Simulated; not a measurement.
`NC[SiH2]O` + `NC(N)(O)O` → `NC[SiH](N)O` + `NC(O)O`  (formal exchange of groups at the Si–H bond)

Computed with an electronic-structure code on PBE0-D4/def2-TZVP structures; ΔE is electronic, products minus reactants. CCSD(T)/CBS adds triple-zeta CCSD(T) − MP2 to the extrapolated MP2 energy (def2 sets, frozen cores). DFT in def2-TZVPP. Each species was taken in one conformer, which may not be the lowest.

`NC[SiH2]O`:

Z-matrix (Å, degrees):
```
C
Si 1 1.883
N 1 1.468 2 106.3
H 1 1.095 2 107.0 3 -115.4
H 1 1.099 2 113.3 3 127.2
O 2 1.646 1 106.4 3 47.0
H 2 1.485 1 112.7 3 166.2
H 2 1.493 1 108.9 3 -73.1
H 3 1.012 1 111.5 2 -167.9
H 3 1.013 1 110.6 2 73.3
H 6 0.965 2 110.3 1 -27.5
```

`NC(N)(O)O`:

Z-matrix (Å, degrees):
```
C
N 1 1.440
O 1 1.398 2 115.5
N 1 1.440 2 107.0 3 -120.3
O 1 1.398 2 108.0 3 114.7
H 2 1.013 1 108.7 3 -48.5
H 2 1.012 1 110.1 3 70.2
H 3 0.962 1 106.1 2 -84.0
H 4 1.013 1 108.7 2 -168.7
H 4 1.012 1 110.1 2 -50.1
H 5 0.962 1 106.1 2 35.7
```

`NC[SiH](N)O`:

Z-matrix (Å, degrees):
```
C
Si 1 1.871
N 1 1.464 2 107.4
H 1 1.101 2 111.2 3 -126.3
H 1 1.095 2 107.5 3 117.2
O 2 1.654 1 102.5 3 61.3
N 2 1.710 1 113.4 3 -58.5
H 2 1.490 1 112.6 3 -178.8
H 3 1.012 1 111.4 2 178.5
H 3 1.013 1 109.8 2 -62.9
H 6 0.958 2 115.6 1 -159.8
H 7 1.005 2 120.8 1 -113.0
H 7 1.008 2 119.7 1 34.8
```

`NC(O)O`:

Z-matrix (Å, degrees):
```
C
O 1 1.398
O 1 1.390 2 112.8
N 1 1.431 2 105.1 3 -119.8
H 1 1.101 2 110.0 3 116.0
H 2 0.961 1 107.2 3 -57.5
H 3 0.966 1 105.7 2 -72.1
H 4 1.011 1 110.6 2 -44.7
H 4 1.011 1 110.7 2 -166.0
```

| species | PBE energy (Eh) |
| --- | --- |
| `NC[SiH2]O` | -461.54856 |
| `NC(N)(O)O` | -301.47481 |
| `NC[SiH](N)O` | -516.90808 |
| `NC(O)O` | -246.15108 |

Question: Work out ΔE.

Answer: ΔE = (-516.90808) + (-246.15108) − (-461.54856) − (-301.47481) = -0.03579 Eh = -0.97 eV. CCSD(T)/CBS gives -1.04 eV.

Largest T1 diagnostic among the species: 0.011.

Wall times of runs on species here (9 to 13 atoms): PBE0-D4/def2-TZVPP single point (4 runs), 2 to 3.3 s each; PBE0-D4/def2-TZVP relaxation (4 runs), 15 to 44 s each; PBE0-D4/def2-TZVP vibrational analysis (3 runs), 80 s to 2.5 min each; CCSD(T)/def2-TZVPP single point (4 runs), 67 s to 6.1 min each. They ran on 2 to 4 threads of Arm Neoverse V2. The hosts were shared, so the times are rough. The program was a development build.
